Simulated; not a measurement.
Dispersion coefficients C6 (hartree bohr^6) between ground-configuration atoms and ions, from the Casimir-Polder integral (3/pi) of alpha_A(iw) alpha_B(iw). Calculated with a radial shooting solver on a logarithmic mesh with Libxc functionals: non-relativistic Kohn-Sham, LDA (Slater exchange, VWN5 correlation), spin-unpolarised, spherical densities, point nucleus. Response by self-consistent Sternheimer equations with the Hartree and adiabatic LDA kernel. For heavy and open-shell atoms this level of theory can miss by tens of per cent.

C6        K    Ca+   Sc2+   Ti3+    V4+    Cr5+    Mn6+    Fe7+    Co8+
K      3315
Ca+    1150  450.6
Sc2+  126.6  61.24  14.79
Ti3+  64.75  33.00  9.258  6.020
V4+   41.82  21.73  6.517  4.324  3.146
Cr5+  29.64  15.56  4.856  3.265  2.397   1.839
Mn6+  22.10  11.69  3.749  2.547  1.883   1.452   1.152
Fe7+  17.06  9.070  2.970  2.033  1.512   1.171  0.9327  0.7577
Co8+  13.50  7.209  2.400  1.653  1.235  0.9609  0.7676  0.6253  0.5173

Static polarisabilities (bohr^3): K ([Ar] 4s1) 260.6, Ca+ ([Ar] 4s1) 66.36, Sc2+ ([Ar] 3d1) 4.997, Ti3+ ([Ar] 3d1) 2.317, V4+ ([Ar] 3d1) 1.448, Cr5+ ([Ar] 3d1) 1.008, Mn6+ ([Ar] 3d1) 0.7428, Fe7+ ([Ar] 3d1) 0.5682, Co8+ ([Ar] 3d1) 0.4465. The combination rule 2 Ca Cb / ((alpha_b/alpha_a) Ca + (alpha_a/alpha_b) Cb) gives 1143 for K-Ca+, against 1150 from the integral.

Run times: 9 timed runs behind this took 0.33 to 0.39 s of wall time each (median 0.36 s), on one thread (processor not recorded).
